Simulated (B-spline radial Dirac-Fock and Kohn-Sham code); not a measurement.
Compton profile of Db⁹³⁺

System: Db⁹³⁺, configuration [Ne] 3s2 (predicted ground configuration).

Input of the calculation (task.json; shells as n, l, electrons):

```json
{"items": [{
  "Z": 105,
  "q": 93,
  "cfg": [[1, 0, 2], [2, 0, 2], [2, 1, 6], [3, 0, 2]],
  "A": 268,
  "rrms": 5.9599,
  "do": ["scatter"],
  "s": [0.0, 0.05, 0.07, 0.08, 0.11, 0.14, 0.17, 0.22, 0.27, 0.34, 0.43, 0.55, 0.69, 0.87, 1.1, 1.39, 1.75, 2.21, 2.79, 3.52, 4.44, 5.6, 7.07],
  "pz": [0, 0.1, 0.2, 0.3, 0.4, 0.5, 0.6, 0.8, 1.0, 1.2, 1.4, 1.6, 1.8, 2.0, 2.5, 3.0, 4.0, 5.0, 7.0, 10.0, 15.0, 20.0, 30.0, 40.0, 60.0, 100.0],
  "hv_scatter": [2000, 8047.8, 10000, 20000, 30000, 100000, 200000, 500000]
}]}
```

Command: `python xray_run.py task.json out`

Method: the impulse approximation on relativistic Hartree-Fock (Dirac-Fock) wave functions, averaged over the configuration. Computed with a B-spline atomic structure program. pz is in atomic units of momentum; subshell profiles are per electron, for a selection of subshells; open shells are spread over both j values by their weights.

```tsv
pz	J total	J 1s1/2	J 2p1/2	J 3s1/2
0	0.2115	0.00591	0.0100	0.0431
0.8	0.2110	0.00591	0.0100	0.0428
1	0.2107	0.00591	0.0100	0.0427
1.2	0.2103	0.00591	0.0100	0.0425
1.4	0.2098	0.00591	0.0100	0.0423
1.6	0.2093	0.00591	0.0100	0.0420
1.8	0.2087	0.00591	0.0100	0.0418
2	0.2080	0.00590	0.0100	0.0415
2.5	0.2061	0.00590	0.0100	0.0406
3	0.2038	0.00590	0.0100	0.0396
4	0.1982	0.00589	0.0100	0.0371
5	0.1915	0.00588	0.0100	0.0341
7	0.1760	0.00586	0.00999	0.0273
10	0.1518	0.00580	0.00994	0.0174
15	0.1208	0.00567	0.00973	0.00684
20	0.1024	0.00550	0.00929	0.00398
30	0.07375	0.00504	0.00772	0.00345
40	0.04743	0.00449	0.00573	0.00170
60	0.01979	0.00335	0.00263	0.000201
100	0.006061	0.00165	0.000527	0.000112
```

J(0) = 0.2115. The 3s1/2 subshell gives the largest part, 41 %.

Mean momentum ⟨p⟩ by subshell (a.u.): 1s1/2 148, 2s1/2 53.2, 2p1/2 67.7, 2p3/2 49.2, 3s1/2 27.7.
